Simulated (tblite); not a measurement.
H$_{2}$F$_{4}$Ga$_{2}$, singlet, at the geometry of the source list (GFN-xTB shapes and energies of metal compounds can be far from the true ones); tblite with GFN1-xTB with ALPB(water).

tblite was given this input:
```
$ tblite run mol.xyz --method gfn1 --charge 0 --spin 0 --alpb water --json tblite.json --no-restart

# file mol.xyz
8

Ga     1.26510000     0.00000000     0.00000000
Ga    -1.26510000     0.00000000    -0.00000000
H     -0.00000000     1.33270000    -0.00000000
F      2.08290000    -0.00000000     1.52740000
F      2.08290000    -0.00000000    -1.52740000
H     -0.00000000    -1.33270000    -0.00000000
F     -2.08290000    -0.00000000     1.52740000
F     -2.08290000    -0.00000000    -1.52740000
```

It wrote (shortened):

```
xTB calculator
 | screened Coulomb repulsion
 | Coulomb electrostatics
 |  * isotropic Klopman-Ohno-Mataga-Nishimoto electrostatics
 |  * onsite third-order electrostatics
 | DFT-D3(BJ) dispersion correction
 | Interactions (3)
 | [1] alpb/gbsa reaction field model
 | [2] cds contribution to solvation
 | [3] empirical free energy shift and standard state/solvent correction

halogen bonding energy    0.0000000000000E+00 Eh
repulsion energy          2.5270964048291E-02 Eh
dispersion energy        -1.9853879585796E-03 Eh
interaction energy        2.7752478709386E-03 Eh
number of electrons       3.6000000000000E+01 e
integral cutoff           4.0000000000000E+01 bohr

------------------------------------------------------------
  cycle        total energy    energy error   density error
------------------------------------------------------------
      1     -24.10241240481  -2.4128473E+01   6.0978803E-01
      2     -24.44058442040  -3.3817202E-01   2.5691112E-01
      3     -24.44279488898  -2.2104686E-03   9.6214010E-02
      4     -24.41621017073   2.6584718E-02   1.1450926E-01
      5     -24.45110504009  -3.4894869E-02   2.5829614E-02
      6     -24.45291371801  -1.8086779E-03   4.4715835E-03
      7     -24.45296590484  -5.2186823E-05   3.2327272E-04
      8     -24.45296609644  -1.9160239E-07   1.5828069E-04
      9     -24.45296616212  -6.5684283E-08   1.6207720E-05
------------------------------------------------------------

electronic energy        -2.4479026986085E+01 Eh
total energy             -2.4452966162125E+01 Eh

Post processing:
 | Mayer-Wiberg bond orders

[Info] JSON dump of results written to 'tblite.json'
```
